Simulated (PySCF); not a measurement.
B(H)2(F)(OH2) (BFH4O), SMILES BF.O (of its parts, which are bonded in the computed structure), neutral, multiplicity 1. Coordinates come from a r2SCAN-D4/def2-TZVP optimisation.

All values below come from r2SCAN-D4/def2-TZVP run with PySCF.

Harmonic wavenumbers (cm⁻¹): 148, 302, 406, 624, 683, 976, 1033, 1057, 1154, 1262, 1631, 2496, 2562, 3718, 3814. Rotational constants (GHz): 31.96, 8.665, 7.504; symmetry number 1.

Task: Work out the zero-point energy and the ideal-gas rigid-rotor harmonic-oscillator thermochemistry at 298.15 K and 1 atm.

Result: ZPE = ½ Σ hcν = ½ × 21866 cm⁻¹ = 130.79 kJ/mol. H − E(el) = 145.35 kJ/mol. Entropy in J/(mol K): translation 157.50, rotation 94.40, vibration 25.61, total 277.51. G − E(el) = 62.61 kJ/mol. Cp = 68.38 J/(mol K). Modes under 150 cm⁻¹ make the vibrational entropy uncertain.
